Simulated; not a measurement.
Values are calculated unless marked as measured or tabulated.
Species: the lanthanum ion La2+. Configuration: [Kr] 4d10 5p6 5d1 6p2 (not the ground configuration).

Level of theory: scalar-relativistic Kohn-Sham, LDA (Slater exchange, Perdew-Wang correlation), spin-unpolarised, spherical densities, finite nucleus; Fermi nuclear charge, rms radius 4.855 fm (a radial shooting solver on a logarithmic mesh with Libxc functionals).

Energy parts (hartree):
| part | energy |
|---|---|
| total | -8482.5102 |
| kinetic | 8969.4525 |
| electron-nucleus | -20480.3894 |
| Hartree | 3224.0266 |
| exchange-correlation | -195.5999 |

Orbitals (lengths in bohr, moments of r in powers of bohr; <r^-3> diverges for s and p1/2; r(90%) holds 90 % of the orbital's charge):
orbital  occ.  eigenvalue (hartree)  r(90%)  <r^-3>
1s          2             -1423.551  0.0452       -
2s          2             -227.5400   0.166       -
2p          6             -204.1644   0.153    7480
3s          2             -49.47146   0.419       -
3p          6             -42.00393   0.425    1483
3d         10             -31.24056   0.407   203.8
4s          2             -10.79160   0.940       -
4p          6              -8.35750    1.01   319.7
4d         10              -4.82992    1.15   36.00
5p          6              -1.66711    2.44   55.22
5d          1              -0.81712    3.33   4.343
6p          2              -0.49730    5.56   10.43

The highest occupied level is 6p at -13.532 eV. The density falls to 0.001 e/bohr^3 at r = 5.19 bohr. The electron density at the nucleus is 3.63e+05 e/bohr^3 (large components only).

Run time: the run behind this took 0.09 s on one thread (processor not recorded).
